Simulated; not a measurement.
Values are calculated unless marked as measured or tabulated.
Os XXXV, 42 electrons, occupied as [Ar] 3d10 4s1.75 4p6 4d6 5s0.25 (fractional occupations, a model configuration). Level of theory: scalar-relativistic Kohn-Sham, OLYP, spin-unpolarised, spherical densities, point nucleus (a radial shooting solver on a logarithmic mesh with Libxc functionals).

Unscreened Slater integrals over Kohn-Sham orbitals (eV). Empty in this configuration: 4f.

| integral | value |
|---|---|
| F0(5s,5s) | 34.317 |
| F0(5s,4d) | 40.795 |
| G2(5s,4d) | 4.6023 |
| F0(5s,4p) | 40.830 |
| G1(5s,4p) | 4.1113 |
| F0(5s,4s) | 41.130 |
| G0(5s,4s) | 3.0273 |
| F0(5s,4f) | 41.264 |
| G3(5s,4f) | 4.2516 |
| F0(4d,4d) | 58.843 |
| F2(4d,4d) | 30.072 |
| F4(4d,4d) | 20.483 |
| F0(4d,4p) | 58.872 |
| F2(4d,4p) | 30.266 |
| G1(4d,4p) | 37.705 |
| G3(4d,4p) | 24.150 |
| F0(4d,4s) | 59.888 |
| G2(4d,4s) | 29.974 |
| F0(4d,4f) | 60.240 |
| F2(4d,4f) | 30.230 |
| F4(4d,4f) | 19.706 |
| G1(4d,4f) | 31.143 |
| G3(4d,4f) | 21.532 |
| G5(4d,4f) | 15.841 |
| F0(4p,4p) | 59.053 |
| F2(4p,4p) | 30.862 |
| F0(4p,4s) | 60.052 |
| G1(4p,4s) | 40.642 |
| F0(4p,4f) | 60.356 |
| F2(4p,4f) | 30.686 |
| G2(4p,4f) | 24.481 |
| G4(4p,4f) | 17.989 |
| F0(4s,4s) | 61.145 |
| F0(4s,4f) | 61.584 |
| G3(4s,4f) | 21.800 |
| F0(4f,4f) | 62.959 |
| F2(4f,4f) | 33.797 |
| F4(4f,4f) | 22.178 |
| F6(4f,4f) | 16.269 |

Derived for the open shells (J is the average intra-shell exchange parameter used in DFT+U). 4d: Racah B = F2/49 - 5 F4/441 = 0.3815 eV, C = 35 F4/441 = 1.626 eV, C/B = 4.26, F4/F2 = 0.681, J = (F2 + F4)/14 = 3.611 eV.

The run behind this took 0.14 s of wall time on one thread (processor not recorded).
